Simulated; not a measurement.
The gradient vanishes at this geometry of H4HfO4 (drawn as [OH][Hf]([OH])([OH])[OH]).

```xyz
9

O      0.1034     1.1917    -1.6186
Hf     0.0155    -0.0108    -0.0732
O      0.4854    -1.7985    -0.7081
O      1.2728     0.5779     1.3015
O     -1.7811     0.0141     0.6939
H     -0.1300     2.0691    -1.9399
H      0.1921    -2.7056    -0.8433
H      2.1373     0.4451     1.7047
H     -2.2956     0.2169     1.4828
```
Charge 0, spin multiplicity 1.

Q: Minimum or saddle, according to PBE/def2-TZVP with def2 ECPs, restricted?

A: Minimum. Harmonic wavenumbers (cm⁻¹): 63, 70, 133, 147, 150, 168 (the lowest ones). Spin–orbit coupling is left out, which matters for heavy atoms.
